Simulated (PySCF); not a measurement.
**Ionisation energy of Cf⁸⁰⁺ by level of theory**

Cf⁸⁰⁺ [Ar] (1S) → Cf⁸¹⁺ [Ne] 3s2 3p5 (2P), as a difference of total energies. All numbers are calculated (PySCF 2.14, the spin-free X2C one-electron Hamiltonian (Gaussian nucleus), in an even-tempered Gaussian basis (16 s from 30 bohr⁻², ratio 2.5; 13 p from 38 bohr⁻², ratio 2.5; 4 d from 150 bohr⁻², ratio 2.7; 4 f from 230 bohr⁻², ratio 2.7)). Correlated levels: outer shells: 1s2 frozen; virtual orbitals above 40 to 60 times the deepest correlated orbital energy dropped. The calculations carry no spin-orbit coupling.

```
                method  ionisation energy (eV)
                   UHF                 11707.7
    MP2 (outer shells)                 11709.0
SCS-MP2 (outer shells)                 11708.9
   CCSD (outer shells)                 11709.0
CCSD(T) (outer shells)                 11709.0
```

A first-order spin-orbit estimate (lowest level to lowest level, LS coupling) adds -407.8 eV.

Breit and QED terms and the two-electron picture change are absent.

For comparison: 11300 ± 150 eV (theoretical estimate listed by NIST; NIST Atomic Spectra Database, ionization energies).
